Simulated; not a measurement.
Reactions of `[F][In]([F])[SiH3]`.

Gas-phase electronic energies from the program, PBE0-D4/def2-TZVP geometries. CCSD(T)/CBS is the MP2 limit (def2-TZVPP, def2-QZVPP) plus CCSD(T) − MP2 in def2-TZVPP, frozen cores. This one scheme is used for every species. Functionals use def2-TZVPP. def2 core potentials past Kr. For Br, In, Mg, Se outer-core shells are correlated without core-valence functions, which leaves a few kJ/mol of doubt a bond. Scalar relativity is left out up to krypton. One conformer a species, not always the lowest. Close contacts that the SMILES don't draw, and that count in the energies: F···In 2.52 Å in `[F][In]([F])[O]CC(F)(F)F`; Cl···B 2.28 Å in `B[SiH2][SiH2]Cl`.

```json
{"reaction": "`[F][In]([F])[SiH3]` + `N=C(F)O[SiH3]` → `[F][In]([F])[O][SiH3]` + `N=C(F)[SiH3]`", "PBE-D4 (eV)": "0.33", "B2PLYP (eV)": "0.11", "CCSD/CBS(def2) (eV)": "0.04", "HF/CBS(def2) (eV)": "0.06", "CCSD(T)/CBS(def2) (eV)": "0.02"}
{"reaction": "`[F][In]([F])[SiH3]` + `C#CNC` → `C#CN[SiH3]` + `[CH3][In]([F])[F]`", "PBE-D4 (eV)": "-0.51", "B2PLYP (eV)": "-0.70", "CCSD/CBS(def2) (eV)": "-0.73", "HF/CBS(def2) (eV)": "-0.73", "CCSD(T)/CBS(def2) (eV)": "-0.73"}
{"reaction": "`[F][In]([F])[SiH3]` + NH₃ → `[NH2][In]([F])[F]` + SiH₄", "PBE-D4 (eV)": "0.64", "B2PLYP (eV)": "0.49", "CCSD/CBS(def2) (eV)": "0.50", "HF/CBS(def2) (eV)": "0.42", "CCSD(T)/CBS(def2) (eV)": "0.49"}
{"reaction": "`[F][In]([F])[SiH3]` + `OCC(F)(F)F` → `[F][In]([F])[O]CC(F)(F)F` + SiH₄", "PBE-D4 (eV)": "0.53", "B2PLYP (eV)": "0.40", "CCSD/CBS(def2) (eV)": "0.34", "HF/CBS(def2) (eV)": "0.30", "CCSD(T)/CBS(def2) (eV)": "0.31"}
{"reaction": "`[F][In]([F])[SiH3]` + `C=C[SiH](C)O` → `C=C[SiH](C)O[SiH3]` + `[F][InH][F]`", "PBE-D4 (eV)": "-0.40", "B2PLYP (eV)": "-0.62", "CCSD/CBS(def2) (eV)": "-0.65", "HF/CBS(def2) (eV)": "-0.92", "CCSD(T)/CBS(def2) (eV)": "-0.63"}
{"reaction": "`[F][In]([F])[SiH3]` + `C[CH2][AlH][SH]` → `C[CH2][In]([F])[F]` + `[SiH3][AlH][SH]`", "PBE-D4 (eV)": "0.42", "B2PLYP (eV)": "0.47", "CCSD/CBS(def2) (eV)": "0.45", "HF/CBS(def2) (eV)": "0.49", "CCSD(T)/CBS(def2) (eV)": "0.44"}
{"reaction": "`[F][In]([F])[SiH3]` + `B[SiH2][SiH2]Cl` → `[F][In]([F])[Cl]` + `B[SiH2][SiH2][SiH3]`", "PBE-D4 (eV)": "0.47", "B2PLYP (eV)": "0.35", "CCSD/CBS(def2) (eV)": "0.30", "HF/CBS(def2) (eV)": "-0.09", "CCSD(T)/CBS(def2) (eV)": "0.35"}
{"reaction": "`[F][In]([F])[SiH3]` → `[F][InH][F]` + `[SiH2]`", "PBE-D4 (eV)": "3.05", "B2PLYP (eV)": "2.91", "CCSD/CBS(def2) (eV)": "2.90", "HF/CBS(def2) (eV)": "2.68", "CCSD(T)/CBS(def2) (eV)": "2.94"}
{"reaction": "`[F][In]([F])[SiH3]` + `O[SiH2][SeH]` → `O[SiH2][Se][SiH3]` + `[F][InH][F]`", "PBE-D4 (eV)": "-0.12", "B2PLYP (eV)": "-0.14", "CCSD/CBS(def2) (eV)": "-0.19", "HF/CBS(def2) (eV)": "-0.23", "CCSD(T)/CBS(def2) (eV)": "-0.20"}
{"reaction": "`[F][In]([F])[SiH3]` + `[MgH][Br]` → `[F][InH][SiH3]` + `[F][Mg][Br]`", "PBE-D4 (eV)": "-0.99", "B2PLYP (eV)": "-1.05", "CCSD/CBS(def2) (eV)": "-1.10", "HF/CBS(def2) (eV)": "-1.05", "CCSD(T)/CBS(def2) (eV)": "-1.07"}
```

Largest T1 diagnostic: 0.017, for `[F][InH][F]`.

Wall times of runs on species here (3 to 16 atoms): PBE-D4/def2-TZVPP single point (27 runs), 0.3 to 7 s each on 2 to 4 threads, plus one NVIDIA H100 GPU for 2 of the runs; PBE0-D4/def2-TZVPP single point (27 runs), 0.25 to 8.5 s each on 2 to 4 threads, plus one NVIDIA H100 GPU for 2 of the runs; CCSD(T)/def2-QZVPP single point (6 runs), 2 to 12 s each on 2 threads, plus one NVIDIA H100 GPU for 3 of the runs; PBE0-D4/def2-TZVP relaxation (26 runs), 1.3 s to 1.8 min each on 2 to 4 threads, plus one NVIDIA H100 GPU for 2 of the runs; CCSD(T)/def2-TZVPP single point (27 runs), 0.35 s to 6.9 min each on 2 to 4 threads, plus one NVIDIA H100 GPU for 3 of the runs; PBE0-D4/def2-TZVP vibrational analysis (26 runs), 0.9 s to 7.6 min each on 2 to 4 threads, plus one NVIDIA H100 GPU for 2 of the runs. They ran on various AMD EPYC, Arm Neoverse and Intel Xeon processors (where recorded). Some hosts and some GPUs were shared, and the program was a development build.
